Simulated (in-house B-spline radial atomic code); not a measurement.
The outermost shell (largest non-relativistic mean radius) with and without relativity; Dirac values are averaged over j. Computed with a B-spline radial code for spherical atoms: non-relativistic Hartree-Fock and Dirac-Hartree-Fock, averages of the configuration (point nuclei without relativity, finite nuclei with it).

For ions that NIST doesn't list, the configuration is carried over from the isoelectronic series.

```
 ion  configuration  outermost shell  radius non-relativistic (bohr)  radius Dirac (bohr)  radius change (%)  level non-relativistic (eV)  level Dirac (eV)  spin-orbit splitting (eV)
Db5+      [Rn] 5f14               6p                           1.469               1.3531            -7.8949                      -90.168           -99.534                     26.215
Sg5+  [Rn] 5f14 6d1               6d                          1.7789               1.8187              2.238                      -59.908           -57.357                     1.8444
Bh5+  [Rn] 5f14 6d2               6d                          1.7203               1.7571             2.1381                      -62.408           -59.768                     2.1419
Hs5+  [Rn] 5f14 6d3               6d                          1.6663               1.7004             2.0426                      -64.906            -62.18                     2.4599
Mt5+  [Rn] 5f14 6d4               6d                          1.6164               1.6479             1.9517                      -67.403           -64.594                     2.7988
Ds5+  [Rn] 5f14 6d5               6d                            1.57               1.5993             1.8664                      -69.902            -67.01                      3.159
```

Timing: 12 timed runs behind this took 0.09 to 2.1 s of wall time each (median 0.81 s), on one thread (processor not recorded).
